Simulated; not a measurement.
All-electron atom: Sm I in [Xe] 4f6 6s2 (the NIST ground configuration). Method: scalar-relativistic Kohn-Sham, PBE, spin-unpolarised, spherical densities, finite nucleus; Fermi nuclear charge, rms radius 5.0819 fm; computed with a radial shooting solver on a logarithmic mesh with Libxc functionals.

Unscreened Slater integrals over Kohn-Sham orbitals (cm^-1). Empty in this configuration: 5d.

integral    value
F0(4f,4f)  206400
F2(4f,4f)   94011
F4(4f,4f)   58250
F6(4f,4f)   41707
F0(4f,6s)   59662
G3(4f,6s)  2358.5
F0(4f,5p)  139580
F2(4f,5p)   50352
G2(4f,5p)   29583
G4(4f,5p)   22032
F0(4f,5s)  157380
G3(4f,5s)   33097
F0(4f,5d)   82028
F2(4f,5d)   18516
F4(4f,5d)  9022.2
G1(4f,5d)   11083
G3(4f,5d)  7831.7
G5(4f,5d)  5707.8
F0(6s,6s)   45861
F0(6s,5p)   57700
G1(6s,5p)  3911.3
F0(6s,5s)   58484
G0(6s,5s)  2028.4
F0(6s,5d)   50588
G2(6s,5d)   18514
F0(5p,5p)  119140
F2(5p,5p)   63926
F0(5p,5s)  128130
G1(5p,5s)   85214
F0(5p,5d)   77480
F2(5p,5d)   31772
G1(5p,5d)   34378
G3(5p,5d)   20820
F0(5s,5s)  140050
F0(5s,5d)   79777
G2(5s,5d)   19928
F0(5d,5d)   60587
F2(5d,5d)   28779
F4(5d,5d)   18191

Derived for the open shells (J is the average intra-shell exchange parameter used in DFT+U). 4f: F4/F2 = 0.620, F6/F2 = 0.444, J = (286 F2 + 195 F4 + 250 F6)/6435 = 7564 cm^-1.

Time and hardware: the calculation behind this took 0.15 s on one thread (processor not recorded).
